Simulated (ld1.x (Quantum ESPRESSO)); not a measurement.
# LDA (PZ) TM dataset for ytterbium (Yb), scalar-relativistic all-electron reference.

The input file (ld1.x (Quantum ESPRESSO) 7.5):

```
&input
   title='Yb', zed=70., rel=1, dft='PZ', iswitch=3,
   config='[Xe] 4f14 5d0 6s1 6p0',
   nld=4, rlderiv=3.15, eminld=-7.0, emaxld=5.0, deld=0.02
 /
 &inputp
   pseudotype=2, tm=.true., lloc=2,
   nlcc=.true.,
   file_pseudopw='Yb.UPF', file_wfcaegen='ae.wfc', file_wfcncgen='nc.wfc', file_beta='beta', file_chi='chi'
 /
4
5S  1  0   2.00   0.00  2.15  2.15  0.0
5P  2  1   6.00   0.00  2.20  2.20  0.0
4F  4  3  14.00   0.00  0.85  0.85  0.0
5D  3  2   0.00   0.00  2.90  2.90  0.0
 &test
   configts(1)='4f14 5s2 5p6 5d0 6s1 6p0'
 /
```

Command:

```bash
ld1.x < Yb.in > Yb.out
```

Output (shortened: banner, matrices, multipoles, cross overlaps and the repeated all-electron block are left out):

```
[... start of the log left out ...]
       r < 0.60 : rho core = a sin(br)/r    a=  92.04  b=   4.15

      Integrated core pseudo-charge :  20.93

      Wfc   5S  rcut= 2.174  Using Troullier-Martins method

      Wfc   5P  rcut= 2.174  Using Troullier-Martins method

      Wfc   4F  rcut= 0.841  Using Troullier-Martins method

       Warning: n=2, l=0 expected 1 nodes, found 2
       Setting wfc to zero for this iteration
       (This warning will only be printed once per wavefunction)

     ------------------- End of pseudopotential generation -------------------

     Computing logarithmic derivative in   3.14330

       Warning: n=1, l=0 expected 0 nodes, found 1
       Setting wfc to zero for this iteration
       (This warning will only be printed once per wavefunction)

       Warning: n=4, l=3 expected 0 nodes, found 1
       Setting wfc to zero for this iteration
       (This warning will only be printed once per wavefunction)

       Warning: n=2, l=1 expected 0 nodes, found 1
       Setting wfc to zero for this iteration
       (This warning will only be printed once per wavefunction)

 %%%%%%%%%%%%%%%%%%%%%%%%%%%%%%%%%%%%%%%%%%%%%%%%%%%%%%%%%%%%%%%%%%%%%%%%%%%%%%
     Error in routine run_pseudo (1):
     Errors in PS-KS equation
 %%%%%%%%%%%%%%%%%%%%%%%%%%%%%%%%%%%%%%%%%%%%%%%%%%%%%%%%%%%%%%%%%%%%%%%%%%%%%%

     stopping ...
```

The run stopped because the pseudo-atom solver did not find the valence states with the expected number of nodes, which is the usual sign of a ghost state.

The run took about 0.7 s on one core of a shared server CPU.
